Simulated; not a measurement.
`C=[C](Cl)[AlH][CH3]` and `C=C(Cl)OC` differ in one atom or group.

PBE0-D4/def2-TZVP geometries, multiplicity 1. Each molecule was computed in one conformer, which needn't be the lowest.

```tsv
property	`C=[C](Cl)[AlH][CH3]`
HOMO–LUMO gap (PBE0/def2-TZVPP) / eV	5.84
size of the dipole moment (PBE/def2-TZVPP) / D	2.10
HOMO–LUMO gap (B3LYP/def2-TZVPP) / eV	5.39
LUMO energy (B3LYP/def2-TZVPP) / eV	-1.84
HOMO energy (PBE0/def2-TZVPP) / eV	-7.47
HOMO–LUMO gap (PBE/def2-TZVPP) / eV	3.89
```

Problem. Give the same properties after the change, and the shifts. (An estimate is asked.)

Solution. The calculation gave: 
```csv
property,`C=C(Cl)OC`,shift
HOMO–LUMO gap (PBE0/def2-TZVPP) / eV,7.22,1.38
size of the dipole moment (PBE/def2-TZVPP) / D,1.42,-0.68
HOMO–LUMO gap (B3LYP/def2-TZVPP) / eV,6.75,1.36
LUMO energy (B3LYP/def2-TZVPP) / eV,-0.09,1.75
HOMO energy (PBE0/def2-TZVPP) / eV,-7.06,0.41
HOMO–LUMO gap (PBE/def2-TZVPP) / eV,5.02,1.13
```

With PBE0 the HOMO rises by 0.41 eV and the LUMO rises by 1.79 eV, so the gap widens by about 1.38 eV. PBE moves the HOMO by 0.46 eV and ωB97M-V by 0.38 eV. Dipoles are sizes alone; their direction can turn.

B3LYP here is the variant with VWN-RPA as its local correlation; programs differ in this.

Positive LUMOs are unbound, so they and the gaps depend on the basis.

Wall-clock times of runs on species here (10 to 11 atoms): PBE0-D4/def2-TZVPP single point (2 runs), 2.1 to 3.3 s each; wB97M-V/def2-TZVPP single point (2 runs), 8.5 to 12 s each; PBE0-D4/def2-TZVP relaxation (2 runs), 26 to 30 s each. They ran on 4 threads of Arm Neoverse V1 or Arm Neoverse V2. The hosts were shared with other jobs. The program was a development build.
